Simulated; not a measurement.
Excited configurations of Rf III: one electron is placed in a higher orbital outside [Rn] 5f14 7s1. The ground configuration is [Rn] 5f14 7s2. All-electron calculation, scalar-relativistic Kohn-Sham, BLYP, spin-polarised, spherical densities, point nucleus; open shells are filled with parallel spins first (spin-orbit coupling, left out, can overturn this in heavy ions). Program: a radial shooting solver on a logarithmic mesh with Libxc functionals. Excitation = E - E(ground); binding = E(ion) - E, where the ion is the core of charge +3; n* = 3/sqrt(2 binding) in atomic units, and the quantum defect is n - n*.

outer orbital	excitation (eV)	binding (eV)	n*	quantum defect	eigenvalue (eV)	<r> (bohr)
6d	1.851	22.212	2.348	3.652	-17.508	2.291
6f	15.667	8.396	3.819	2.181	-6.468	5.191
7p	7.272	16.791	2.701	4.299	-13.970	3.640
7d	14.162	9.901	3.517	3.483	-8.158	5.421
7f	18.445	5.618	4.669	2.331	-4.619	9.257

The Delta-SCF ionisation energy is 24.063 eV (NIST Atomic Spectra Database: 23.84 eV, theoretical). Self-interaction in the functional shifts the binding energies and quantum defects, so they are the method's values and not measured ones.

Run times: 7 timed runs behind this needed 0.53 to 0.82 s of wall time each (median 0.56 s), on one thread (processor not recorded).
